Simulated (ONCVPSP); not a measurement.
Building the ONCV potential for astatine (At) (LDA (Perdew-Wang 92), scalar-relativistic).

ONCVPSP 4.0.1 input, shortened (lines: element, Z, core and valence counts, functional; n l f; lmax; l rc ep ncon nbas qcut; lloc lpopt rc5 dvloc0; l nproj debl; icmod fcfact rcfact), LDA (Perdew-Wang 92), scalar-relativistic:

```
  At 85.00   11    4  -001012      upf
    1    0    2.00
    2    0    2.00
    2    1    6.00
    3    0    2.00
    3    1    6.00
    3    2   10.00
    4    0    2.00
    4    1    6.00
    4    2   10.00
    5    0    2.00
    5    1    6.00
    4    3   14.00
    5    2   10.00
    6    0    1.75
    6    1    5.25
    3
    0    1.40    0.00    5    8    5.50
    1    1.65    0.00    3    6    4.30
    2    1.75    0.00    3    8   10.20
    3    0.80    0.00    4    9   25.40
    4    5    0.75    1.00
    0    3    3.10
    1    3    2.10
    2    1    0.90
    3    2    3.30
    3    3.50    1.15
```

All-electron outer shells of the reference configuration (LDA (PZ), scalar-relativistic, ld1.x):

```csv
shell,level (eV),outermost node (bohr),outermost maximum (bohr)
4f,-195.29,–,0.33
5s,-187.15,0.43,0.74
5p,-117.32,0.46,0.81
5d,-40.12,0.49,0.97
6s,-19.91,0.93,1.70
6p,-7.01,1.07,2.16
```

Task: Is a potential produced?

Result: No. ONCVPSP 4.0.1 stopped with "optimize: ERROR ps0norm > uunorm, code will stop": the continuity conditions at rc already need more norm inside rc than the all-electron wave has, so norm conservation cannot be met. It happened in the s channel.

The ONCVPSP run behind this lasted 0.46 s of wall time on one thread (processor not recorded).
